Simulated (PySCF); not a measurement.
Cost against size for one kind of job: PBE0-D3(BJ)/def2-SVP geometry optimisation, gas phase in PySCF 2.14.0; work: geometry optimisation from a GFN2-xTB start. Hardware: one thread, Arm Neoverse V1, shared host. Times come from a shared host and carry two figures at best.

| species (SMILES) | atoms | electrons | basis functions | SCF cycles | gradient evaluations | wall time |
| --- | --- | --- | --- | --- | --- | --- |
| C=CS(=O)(=O)[O-] | 9 | 56 | 103 | 65 | 9 | ? |
| [O]=[Re](=[O])(=[O])[Br] | 5 | 134 | 106 | 68 | 8 | 52 s |
| [H][Ag]<-[PH](C)C | 12 | 82 | 117 | 33 | 5 | 34 s |
| N[SiH2][SiH2][CH][SiH3] (doublet state) | 15 | 65 | 132 | 76 | 12 | 2.2 min |
| N[SiH2][SiH2]C[SiH2] (doublet state) | 15 | 65 | 132 | 35 | 5 | 58 s |
| Clc1cccc2cc[nH]c12 | 16 | 78 | 174 | 33 | 5 | ? |

Estimate the withheld figures.

`C=CS(=O)(=O)[O-]`: 32 s; `Clc1cccc2cc[nH]c12`: 86 s.

Which species took longest, and how many times the shortest run?

`N[SiH2][SiH2][CH][SiH3]`, at 2.2 min: about 4.1 times the shortest (32 s).
